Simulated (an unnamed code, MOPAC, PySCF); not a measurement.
Complex: H2O (SMILES O) (first 3 atoms) with CHF3 (SMILES FC(F)F); geometry from B3LYP-D3(BJ)/def2-TZVP, rigid monomers moved along the line of their centres of mass till O1···H8 is 1.97 Å.
(charge 0, multiplicity 1):
```xyz
8

O      0.2083    -0.0571     0.0333
H      0.3308     0.7735    -0.4386
H      0.6940    -0.7178    -0.4716
F      0.6137     1.1428     3.4488
C      0.2222    -0.0875     3.0712
F     -0.9011    -0.3912     3.7432
F      1.1775    -0.9590     3.4415
H      0.0620    -0.1264     1.9947
```

Monomers are frozen at their geometry in the pair; levels with a basis set take the counterpoise correction. Rows marked so take none.

Rows in 6-311+G** carry no dispersion term and start afresh at each structure. The state that AM1 reach isn't checked.

Programs: unnamed code; MOPAC for AM1 (differences of heats of formation); PySCF for 6-311+G** rows.

One of these levels gives -2.74 kcal/mol for the interaction energy. Which one is it?
(A) AM1
(B) B3LYP/6-311+G** (no counterpoise)
(C) r2SCAN/def2-TZVPPD

A, AM1. The others give -2.29 (r2SCAN/def2-TZVPPD), -3.60 (B3LYP/6-311+G** (no counterpoise))
